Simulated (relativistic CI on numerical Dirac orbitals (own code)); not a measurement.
A reference radial Dirac CI calculation of Fl3+ gave the lowest total energy -49567.41663 Ha in 42 SCF steps, from this input:

```
atom Fl  Z=114  charge=3  electrons=111
nucleus A=290  rms_radius_fm=6.1036
hamiltonian dirac-coulomb  breit=on  qed=on  c_scale=1
orbitals kli  potential=per-configuration
slater_scale 1
correlation none
mixing on
grid step=0.0125 r_max=80.9
scf mixing=0.4 start=green max_iterations=150 tolerance=2e-08 node_fill=0.05
configurations
  [Rn] 5f14 6d10 7s
  [Rn] 5f14 6d9 7s2
  [Rn] 5f14 6d10 7p
end
```

One setting was then changed (and the iteration limit cut to 56), and the output read:

```
SCF 1: [Rn] 5f14 6d10 7s
 iter      energy (Ha)   residual   last orbital (Ha)
    1    -49622.268900   3.76e+00     -3.07076
    2    -49703.302866   1.71e+00     -1.98645
    3    -49712.607502   5.56e-01     -1.68085
    4    -49713.767309   1.63e-01     -1.70344
SCF 2: [Rn] 5f14 6d9 7s2
 iter      energy (Ha)   residual   last orbital (Ha)
    1    -49623.516515   3.75e+00     -3.07076
    2    -49703.156187   1.71e+00     -2.00266
    3    -49712.476634   5.54e-01     -1.69909
    4    -49713.627180   1.58e-01     -1.72124
SCF 3: [Rn] 5f14 6d10 7p
 iter      energy (Ha)   residual   last orbital (Ha)
    1    -49622.199088   3.76e+00     -1.78587
    2    -49702.758791   1.71e+00     -1.18994
    3    -49712.054511   5.56e-01     -1.02866
    4    -49713.206855   1.65e-01     -1.02471
orbital energies (Ha): 5f5/2 -5.1262  5f7/2 -4.8543  6s -7.2525  6p1/2 -5.7295  6p3/2 -3.7626  6d3/2 -1.9704  6d5/2 -1.7959  7s -1.7034
configuration averages (Ha): Dirac-Coulomb, Breit, QED
  6d10 7s                     -49713.767309   85.805724   60.786659
  6d9 7s2                     -49713.627180   85.793088   60.785506
  6d10 7p                     -49713.206855   85.794208   60.779945
levels: no., configuration, term, J, E (cm-1), weight
   1 6d10 7s                2S   1/2              0.0  1.00
   2 6d9 7s2                2D   5/2          15561.1  1.00
   3 6d9 7s2                2D   3/2          45979.3  1.00
   4 6d10 7p                2P*  1/2          83688.6  1.00
   5 6d10 7p                2P*  3/2         136661.7  1.00
lowest total energy -49567.174926 Ha
end: converged
```

**Question.** Which setting was changed?
A. SCF tolerance
B. charge
C. configuration list
D. speed of light

**Answer.** A. The SCF tolerance 0.3. This setting is bad on purpose; its numbers may not be properties of the ion.
